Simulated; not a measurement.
A set of 12 reactions (group exchange), with CCSD(T)/CBS values in kJ/mol:

```csv
reaction,ΔE
`C[Se]BCF` + `OCC=S` → `C[Se]CC=S` + `OBCF`,-103.2
`F[B](F)[SnH3]` + `CC#N` → `N#CB(F)F` + `[CH3][SnH3]`,-31.1
`[BH2][AlH][BH]O` + `COCN` → `BOCN` + `[CH3][AlH][BH]O`,-258.1
`O[SiH2][AlH][SiH3]` + NH₃ → `O[SiH2][AlH2]` + `N[SiH3]`,-33.1
`[F][InH2]` + `FC(F)C1CO1` → `F[CH](F)[InH2]` + `FC1CO1`,172.4
`O=CO[SiH2][SiH3]` + `BC=O` → `O=CB[SiH3]` + `O=CO[SiH3]`,9.2
`[CH3][Al]([Cl])[BH]O` + CH₄ → `[CH3][Al]([CH3])[Cl]` + `BO`,-34.3
`O[Si](O)(Cl)[SiH](Cl)Cl` + `NCF` → `NC[SiH](Cl)Cl` + `O[Si](O)(F)Cl`,-204.7
`[OH][GeH]([OH])[F]` + `[SiH3]Cl` → `[OH][GeH]([F])[SiH2]Cl` + H₂O,40.3
`C[CH2][Al]([OH])[OH]` + `[F][SnH2][F]` → `C[CH2][SnH]([F])[F]` + `[OH][AlH][OH]`,-10.7
`B[SiH](C)C` + CH₃OH → `B[SiH](C)CO` + CH₄,8.5
`C[CH](C)[GaH][CH](C)C` + `CC(C)C(C)C` → `C[CH](C)[Ga]([CH](C)C)[CH](C)C` + `CCC`,-9.4
```

Calculated with an electronic-structure code (gas phase, PBE0-D4/def2-TZVP geometries, no zero-point term in ΔE). CCSD(T)/CBS adds triple-zeta CCSD(T) − MP2 to the extrapolated MP2 energy (def2 sets, frozen cores). This one scheme is used for every species. DFT in def2-TZVPP. B3LYP here is the variant with VWN-RPA as its local correlation; programs differ in this. def2 core potentials past Kr. For Ga, Ge, In, Se, Sn outer-core shells are correlated without core-valence functions, which leaves a few kJ/mol of doubt a bond. Scalar relativity is left out up to krypton. One conformer a species, not always the lowest.

(1) Give the mean, mean absolute and largest difference (level minus CCSD(T)/CBS, kJ/mol) for: r2SCAN-D4, B3LYP-D4, B2PLYP, PBE, r2SCAN, PBE0, HF/def2-TZVPP, MP2/def2-TZVPP, CCSD/def2-TZVPP, CCSD(T)/def2-TZVPP, HF/def2-QZVPP, HF/CBS(def2), MP2/CBS(def2), CCSD/CBS(def2). (Estimate.)

The largest T1 diagnostic in the set is 0.021, for `BC=O` (customary mark 0.02).

CCSD(T)/CBS is a level of theory with its own doubt, and the functionals carry their triple-zeta basis error, so these figures describe this set and don't rank the functionals.

Answers

(1) The program gave:
```
             level  mean  mean absolute  largest
         r2SCAN-D4   2.4            4.6     10.0
          B3LYP-D4   1.0            5.2     19.0
            B2PLYP   0.1            3.7      9.5
               PBE   5.7           12.3     31.9
            r2SCAN   2.6            4.9     -9.6
              PBE0   5.3            8.8     19.7
     HF/def2-TZVPP   3.3            8.9     31.3
    MP2/def2-TZVPP  -3.4            5.6     11.8
   CCSD/def2-TZVPP   0.9            3.0     11.0
CCSD(T)/def2-TZVPP   0.5            2.5      8.4
     HF/def2-QZVPP   3.0            9.5     31.8
      HF/CBS(def2)   3.0            9.6     31.8
     MP2/CBS(def2)  -3.9            6.1    -13.9
    CCSD/CBS(def2)   0.3            1.5     -3.6
```

Wall times of runs on species here (3 to 31 atoms): PBE0-D4/def2-TZVPP single point (47 runs), 0.2 to 13 s each on 2 to 11 threads, plus one NVIDIA H100 GPU for 4 of the runs; r2SCAN-D4/def2-TZVPP single point (47 runs), 0.45 to 16 s each on 2 to 11 threads, plus one NVIDIA H100 GPU for 4 of the runs; CCSD(T)/def2-QZVPP single point (12 runs), 1.4 to 87 s each on 2 to 4 threads, plus one NVIDIA H100 GPU for 2 of the runs; PBE0-D4/def2-TZVP vibrational analysis (34 runs), 0.8 s to 5.8 min each on 2 to 4 threads. They ran on various AMD EPYC, Arm Neoverse and Intel Xeon processors (where recorded). Some hosts and some GPUs were shared, so the times are rough. The program was a development build.
